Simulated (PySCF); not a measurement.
How the method moves the HOMO and LUMO of `NB1SC=CS1`

Species: C2H4BNS2.
Geometry (PBE0-D3(BJ)/def2-SVP, Å), atoms numbered from 1 in this order:
```xyz
10
C2H4BNS2 angstrom
N     -2.246    0.331   -0.061
B     -0.861    0.129   -0.023
S     -0.064   -1.321    0.748
C      1.568   -0.824    0.369
C      1.755    0.332   -0.290
S      0.359    1.283   -0.738
H     -2.673    1.139   -0.490
H     -2.909   -0.326    0.327
H      2.382   -1.478    0.687
H      2.738    0.718   -0.565
```

Basis pcSseg-2 throughout (PySCF), one geometry. Geometry: PBE0-D3(BJ)/def2-SVP; no solvent, vibrations or thermal averaging.

Q: How do the orbital energies, the gap and the dipole change with the method?

A: 
| method | kind | HOMO (eV) | LUMO (eV) | gap (eV) | μ (D) | SCF cycles |
| --- | --- | --- | --- | --- | --- | --- |
| BLYP | GGA | -4.93 | -0.79 | 4.14 | 1.14 | 16 |
| B97-D | GGA | -5.05 | -0.81 | 4.24 | 1.12 | 16 |
| PBE | GGA | -5.10 | -0.92 | 4.19 | 1.13 | 16 |
| OPBE | GGA | -5.10 | -0.84 | 4.27 | 1.13 | 17 |
| KT2 | GGA | -5.13 | -0.95 | 4.18 | 1.08 | 16 |
| KT3 | GGA | -5.14 | -0.98 | 4.16 | 1.09 | 16 |
| BP86 | GGA | -5.19 | -1.00 | 4.20 | 1.13 | 16 |
| LDA | LDA | -5.27 | -1.13 | 4.14 | 1.14 | 15 |
| B97-2 | global hybrid | -5.91 | -0.04 | 5.87 | 1.04 | 14 |
| B3LYP | global hybrid | -5.93 | -0.27 | 5.66 | 1.06 | 13 |
| PBE0 | global hybrid | -6.15 | -0.01 | 6.14 | 1.04 | 14 |
| mPW1PW91 | global hybrid | -6.16 | -0.01 | 6.15 | 1.04 | 14 |
| BHandHLYP | global hybrid | -7.03 | 0.73 | 7.77 | 0.96 | 12 |
| CAM-B3LYP | range-separated hybrid | -7.36 | 0.87 | 8.23 | 1.00 | 12 |
| wB97X-D | range-separated hybrid | -7.91 | 1.76 | 9.67 | 1.02 | 15 |
| HF | Hartree–Fock | -8.38 | 2.59 | 10.97 | 0.84 | 11 |
| LC-wPBE | range-separated hybrid | -8.67 | 2.08 | 10.75 | 0.95 | 14 |

The HOMO spans 3.74 eV, from BLYP down to LC-wPBE, and the gap runs from 4.14 eV (LDA) to 10.97 eV (HF). Over the methods BLYP (0 %), B97-D (0 %), PBE (0 %), OPBE (0 %), KT2 (0 %), KT3 (0 %), BP86 (0 %), LDA (0 %), B97-2 (21 %), B3LYP (20 %), PBE0 (25 %), mPW1PW91 (25 %), BHandHLYP (50 %), HF (100 %), a straight line through the gap against the share of exact exchange rises by 0.69 eV for each 10 % (correlation coefficient 0.998). The dipole ranges from 0.84 D (HF) to 1.14 D (LDA). This basis has no diffuse functions.

Run times: 16 timed runs behind this (inputs of 10 atoms) needed 20 to 55 s of wall time each (median 41 s), on one thread of Arm Neoverse V2. For example: HF/pcSseg-2 NMR shielding, 20 s; BHandHLYP/pcSseg-2 NMR shielding, 33 s; PBE0/pcSseg-2 NMR shielding, 37 s; B97-D/pcSseg-2 NMR shielding, 41 s; OPBE/pcSseg-2 NMR shielding, 43 s; LC-wPBE/pcSseg-2 NMR shielding, 55 s. Each time covers all that its run computed. The hosts were shared, so the times are rough.
